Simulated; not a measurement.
Geometry optimisation, RKS B3LYP/6-31G* in the program.

Input:

```yaml
crystal:
  periodic: [false, false, false]
  atoms:
    - { symbol: Si, position_ang: [-0.978969, 0.288682, 0.17266] }
    - { symbol: H, position_ang: [1.287792, 0.049119, 1.544002] }
    - { symbol: C, position_ang: [2.028406, -0.058483, 0.733688] }
    - { symbol: H, position_ang: [2.094014, -1.1064, 0.431036] }
    - { symbol: H, position_ang: [1.758009, 0.561698, -0.124672] }
    - { symbol: H, position_ang: [2.997212, 0.271804, 1.119461] }
    - { symbol: F, position_ang: [-0.477496, 1.166237, -1.118093] }
    - { symbol: C, position_ang: [-0.899594, -1.455889, -0.610596] }
    - { symbol: H, position_ang: [-0.986558, -2.248457, 0.142103] }
    - { symbol: H, position_ang: [-1.762157, -1.554, -1.290131] }
    - { symbol: H, position_ang: [-0.00076, -1.628312, -1.213059] }
basis:
  gaussian: { orbitals: "6-31G*" }
hamiltonian:
  xc: b3lyp
relax:
  f_tol: 0.03
  max_steps: 50
```

Run as:

```bash
$ dft run input.yaml --threads 1 --pin off --max-ram 2048MiB --backend cpu --events-out ev --progress --plain --runs-dir out
```

Task: Where does it end, and by what steps?

Result: The run converged. The force dipped under the threshold on the way, but the program's further checks kept it going. After 19 steps the energy has fallen by 0.078 eV; H9 moved furthest, 1.21 Å.

```json
{"step": "0", "energy less start (eV)": "0.0000", "largest force component (eV/Å)": "0.250", "accepted": "yes"}
{"step": "1", "energy less start (eV)": "-0.0431", "largest force component (eV/Å)": "0.297", "accepted": "yes"}
{"step": "2", "energy less start (eV)": "-0.0499", "largest force component (eV/Å)": "0.183", "accepted": "yes"}
{"step": "3", "energy less start (eV)": "-0.0564", "largest force component (eV/Å)": "0.082", "accepted": "yes"}
{"step": "4", "energy less start (eV)": "-0.0574", "largest force component (eV/Å)": "0.277", "accepted": "yes"}
{"step": "5", "energy less start (eV)": "-0.0635", "largest force component (eV/Å)": "0.111", "accepted": "yes"}
{"step": "6", "energy less start (eV)": "-0.0666", "largest force component (eV/Å)": "0.041", "accepted": "yes"}
{"step": "7", "energy less start (eV)": "-0.0681", "largest force component (eV/Å)": "0.193", "accepted": "yes"}
{"step": "8", "energy less start (eV)": "-0.0709", "largest force component (eV/Å)": "0.101", "accepted": "yes"}
{"step": "9", "energy less start (eV)": "-0.0726", "largest force component (eV/Å)": "0.075", "accepted": "yes"}
{"step": "10", "energy less start (eV)": "-0.0739", "largest force component (eV/Å)": "0.066", "accepted": "yes"}
{"step": "11", "energy less start (eV)": "-0.0747", "largest force component (eV/Å)": "0.096", "accepted": "yes"}
{"step": "12", "energy less start (eV)": "-0.0755", "largest force component (eV/Å)": "0.058", "accepted": "yes"}
{"step": "13", "energy less start (eV)": "-0.0765", "largest force component (eV/Å)": "0.041", "accepted": "yes"}
{"step": "14", "energy less start (eV)": "-0.0769", "largest force component (eV/Å)": "0.109", "accepted": "yes"}
{"step": "15", "energy less start (eV)": "-0.0774", "largest force component (eV/Å)": "0.048", "accepted": "yes"}
{"step": "16", "energy less start (eV)": "-0.0775", "largest force component (eV/Å)": "0.076", "accepted": "yes"}
{"step": "17", "energy less start (eV)": "-0.0779", "largest force component (eV/Å)": "0.020", "accepted": "yes"}
{"step": "18", "energy less start (eV)": "-0.0780", "largest force component (eV/Å)": "0.088", "accepted": "yes"}
{"step": "19", "energy less start (eV)": "-0.0783", "largest force component (eV/Å)": "0.027", "accepted": "yes"}
```

```xyz
11
Properties=species:S:1:pos:R:3
Si -1.662 0.214 -0.104
H 2.175 -0.013 1.911
C 2.510 0.079 0.873
H 2.870 -0.892 0.521
H 1.682 0.415 0.244
H 3.323 0.808 0.820
F -0.458 0.966 -0.921
C -1.395 -1.553 -0.775
H -2.094 -2.276 -0.337
H -1.523 -1.567 -1.869
H -0.368 -1.894 -0.577
```

Time of the run: 58 s on 1 thread of Arm Neoverse V2 (shared host), peak memory 0.14 GiB.
